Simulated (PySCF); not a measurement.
# CH3F3Si

The system: CH3F3Si, a small molecule; neutral, singlet. The structure, one conformer, was relaxed in the gas phase by PBE0-D3(BJ)/def2-SVP. No frequency run checks that it is a minimum.

SMILES: C[Si](F)(F)F

```csv
atom,x (Å),y (Å),z (Å)
Si1,-0.788,0.250,-0.061
F2,-1.709,-0.805,-0.845
F3,-0.914,1.649,-0.836
F4,-1.449,0.455,1.386
C5,0.952,-0.307,0.061
H6,1.405,-0.386,-0.938
H7,1.541,0.407,0.655
H8,1.009,-1.292,0.548
```

Shieldings: GIAO PBE0/pcSseg-2. Shifts are against computed references at the same level: C TMS (σ 184.1 ppm), H TMS (σ 31.24 ppm), Si TMS (σ 341.3 ppm). Core levels by delta-SCF with SCAN, pcX-2 on the ionised atom and pcseg-1 elsewhere, spin-free X2C (2p3/2 is the spin-free 2p value less a third of a first-order spin-orbit splitting); from the vacuum level, for chosen atoms.

**Question.** Give the NMR and core-level values of the distinct atoms.

**Answer.** 
```tsv
atoms	bonded to	σ (ppm)	δ (ppm)	core level (eV)
Si1	1 C + 3 F	390.2	-48.9	2p3/2 110.05
F2 F3 F4	1 Si	314.0	-	1s 693.29
C5	1 Si + 3 H	193.7	-9.6	1s 291.55
H6 H7 H8	1 C	30.82	0.42	-
```

Values are those of this one static structure, with the three H of a rotating XH3 group averaged; atoms that internal rotation interchanges would show their mean in an NMR spectrum.

**Question.** By CAM-B3LYP/def2-SVPD (TDDFT singlets, Tamm-Dancoff triplets, ionisation by delta-SCF), where does absorption start, and what does vertical ionisation take?

**Answer.** The lowest singlet lies at 9.63 eV (f 0.168), the lowest triplet at 9.22 eV; vertical ionisation takes 13.31 eV.

Run times: 3 timed runs behind this (inputs of 8 atoms) took 10 to 17 s of wall time each, on one thread of Intel Xeon 6975P-C. For example: TDDFT CAM-B3LYP/def2-SVPD, 15 s; PBE0/pcSseg-2 NMR shielding, 17 s. Each time covers all that its run computed. The hosts were shared with other jobs, which can slow a run.
